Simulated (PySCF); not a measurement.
# ²⁹Si chemical shifts

Theory: GFN2-xTB structure, shieldings: GIAO PBE0/pcSseg-1, in PySCF (single conformer, no solvent model, fast rotation and ring inversion assumed for equivalent nuclei, no relativistic terms).

Shieldings were converted by a linear fit to measured shifts: ²⁹Si: δ = 279.94 − 0.822σ (rms 8.9 ppm, 72 shifts, 25.8 ppm with the 6 outliers that the fit left out vs TMS, solution or neat liquid). Occasional misses reach two or three times the rms, and more in compound classes unlike the fitted ones.

Task: Give the ²⁹Si shifts of `C#C[Si@@H](CC#N)[SiH2]N`, `C=C[SiH2]N([SiH3])[SiH2]O`, `C[SiH2][Si@]1(O)CN[SiH2]1`, `CC[Si@@H](S[SiH3])C(C)C`, `C#C[SiH2][Si@@H](P)OC(C)C`, `C[SiH2][SiH2]C[C@H](C)CS`.

Result: 
```tsv
compound	environment	δ (ppm)
[CH:1]#[C:2][Si@@H:3]([CH2:4][C:5]#[N:6])[SiH2:7][NH2:8]	Si7: silicon bonded to N, Si, 2 H	-53.3
[CH:1]#[C:2][Si@@H:3]([CH2:4][C:5]#[N:6])[SiH2:7][NH2:8]	Si3: silicon bonded to 2 C, Si, H	-63.9
[CH2:1]=[CH:2][SiH2:3][N:4]([SiH3:5])[SiH2:6][OH:7]	Si6: silicon bonded to N, O, 2 H	-32.2
[CH2:1]=[CH:2][SiH2:3][N:4]([SiH3:5])[SiH2:6][OH:7]	Si3: silicon bonded to C, N, 2 H	-42.2
[CH2:1]=[CH:2][SiH2:3][N:4]([SiH3:5])[SiH2:6][OH:7]	Si5: silicon bonded to N, 3 H	-55.7
[CH3:1][SiH2:2][Si@:3]1([OH:4])[CH2:5][NH:6][SiH2:7]1	Si3: silicon bonded to C, O, 2 Si, in a 4-membered ring	23.1
[CH3:1][SiH2:2][Si@:3]1([OH:4])[CH2:5][NH:6][SiH2:7]1	Si7: silicon bonded to N, Si, 2 H, in a 4-membered ring	-27.5
[CH3:1][SiH2:2][Si@:3]1([OH:4])[CH2:5][NH:6][SiH2:7]1	Si2: silicon bonded to C, Si, 2 H	-70.4
[CH3:1][CH2:2][Si@@H:3]([S:4][SiH3:5])[CH:6]([CH3:7])[CH3:8]	Si3: silicon bonded to 2 C, S, H	1.9
[CH3:1][CH2:2][Si@@H:3]([S:4][SiH3:5])[CH:6]([CH3:7])[CH3:8]	Si5: silicon bonded to S, 3 H	-56.5
[CH:1]#[C:2][SiH2:3][Si@@H:4]([PH2:5])[O:6][CH:7]([CH3:8])[CH3:9]	Si4: silicon bonded to O, P, Si, H	-11.0
[CH:1]#[C:2][SiH2:3][Si@@H:4]([PH2:5])[O:6][CH:7]([CH3:8])[CH3:9]	Si3: silicon bonded to C, Si, 2 H	-88.2
[CH3:1][SiH2:2][SiH2:3][CH2:4][C@H:5]([CH3:6])[CH2:7][SH:8]	Si3: silicon bonded to C, Si, 2 H	-68.9
[CH3:1][SiH2:2][SiH2:3][CH2:4][C@H:5]([CH3:6])[CH2:7][SH:8]	Si2: silicon bonded to C, Si, 2 H	-74.1
```

Cost: 6 timed runs behind this (PBE0/pcSseg-1 NMR shielding; inputs of 16 to 24 atoms) needed 50 s to 2.7 min of wall time each (median 76 s), on one thread of various Arm Neoverse and Intel Xeon processors. The hosts were shared with other jobs, which can slow a run.
